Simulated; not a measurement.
A nudged elastic band was laid between two geometries of C₂H₁₀BN (14 atoms, charge 0, multiplicity 1).

Theory: RKS r2SCAN-D4/6-31G.

```
movable images  : 5
climbing image  : yes
spring          : 5.0 eV/Å²
optimiser       : quadratic models (default)
start path      : through a guess of the saddle point
force threshold : 0.05 eV/Å
iteration limit : 60
end points      : relaxed
```

Initial state:

```xyz
14
Properties=species:S:1:pos:R:3
B -0.978 -0.499 0.091
C 0.079 -1.493 0.794
H -1.238 -0.762 -1.074
H -1.988 -0.304 0.752
H -0.065 1.309 0.960
N -0.294 1.027 0.003
C 0.915 1.099 -0.870
H 0.415 -1.143 1.787
H 0.979 -1.702 0.193
H -0.410 -2.464 0.961
H -1.027 1.649 -0.345
H 1.307 2.119 -0.938
H 0.631 0.732 -1.858
H 1.673 0.432 -0.456
```

Final state:

```xyz
14
Properties=species:S:1:pos:R:3
B -1.436 0.067 -0.709
C 0.584 -1.636 1.765
H -1.070 -0.870 -1.362
H -2.467 0.057 -0.098
H 0.499 -0.582 1.490
N -0.634 1.210 -0.660
C 0.655 1.397 -1.334
H 0.751 -1.726 2.841
H 1.422 -2.088 1.225
H -0.341 -2.151 1.494
H -0.933 2.011 -0.114
H 1.461 1.577 -0.610
H 0.621 2.244 -2.032
H 0.888 0.490 -1.897
```

(1) What changes between the two ends?

(2) What energy profile does the band end with?

(3) What is the geometry of the highest image?

The band took 30 iterations and of the order of 11 core-minutes.

Results:

(1) Bonds broken: B1–C2, H5–N6. Bonds formed: C2–H5. C2H10BN becomes CH4 + CH6BN.

(2) The forces met the threshold. The highest image is number 4 of 0 to 6, 1.92 eV above the first end and 2.32 eV above the last; the last end lies 0.40 eV below the first. The profile has 2 maxima (images 2, 4) with wells between them (image 3): this band takes more than one step, which may be the mechanism or a detour left from its start path. Neighbouring images differ by up to 2.2 eV, so the band resolves the path poorly. A vibrational analysis at the climbing image gives one clearly imaginary mode, 1354i cm⁻¹: a first-order saddle point. The orbitals stay closed-shell, which can raise the energy where a bond breaks towards radicals; this wasn't checked here. Limits of this set-up: no polarisation functions.

```
image  path coordinate (Å)  energy (eV)  B1–C2 (Å)  H5–N6 (Å)  C2–H5 (Å)
    0                 0.00         0.00       1.61       1.02       2.81
    1                 2.49         0.09       1.61       1.02       2.51
    2                 4.98         0.14       1.62       1.02       2.46
    3                 7.47         0.01       1.61       1.02       2.63
    4                 9.96         1.92       1.90       1.38       1.35
    5                11.48        -0.26       2.99       2.46       1.09
    6                13.00        -0.40       3.62       3.02       1.09
```

(3) 
```xyz
14
Properties=species:S:1:pos:R:3
B -0.943 -0.391 -0.098
C 0.084 -1.363 1.165
H -0.807 -1.009 -1.118
H -2.032 -0.326 0.399
H 0.194 -0.072 0.774
N -0.150 0.978 -0.057
C 0.761 1.311 -1.159
H 0.021 -1.151 2.240
H 1.094 -1.699 0.900
H -0.593 -2.203 0.974
H -0.654 1.773 0.320
H 1.386 2.174 -0.902
H 0.222 1.526 -2.094
H 1.418 0.454 -1.344
```

The run took 11 min on 1 thread of Arm Neoverse V1 (shared host), peak memory 0.14 GiB.
